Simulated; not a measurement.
Am, configuration [Rn] 5f7 6d1 7s1 (not the ground configuration). Calculated with a radial shooting solver on a logarithmic mesh with Libxc functionals: Dirac Kohn-Sham, LDA (Slater exchange, Perdew-Wang correlation), spin-unpolarised, spherical densities, finite nucleus; open shells are shared between the two j in proportion to 2j + 1; Fermi nuclear charge, rms radius 5.9048 fm.

X-ray form factor f0, the Fourier transform of the density (f0(0) = 95):

| sin(theta)/lambda (1/angstrom) | f0 (electrons) |
|---|---|
| 0.05 | 93.360 |
| 0.1 | 89.569 |
| 0.15 | 85.011 |
| 0.2 | 80.257 |
| 0.25 | 75.587 |
| 0.3 | 71.185 |
| 0.4 | 63.487 |
| 0.5 | 57.167 |
| 0.6 | 51.872 |
| 0.8 | 43.392 |
| 1 | 36.939 |
| 1.25 | 30.706 |
| 1.5 | 25.722 |
| 2 | 18.661 |

Cost: the calculation behind this took 0.31 s of wall time on one thread (processor not recorded).
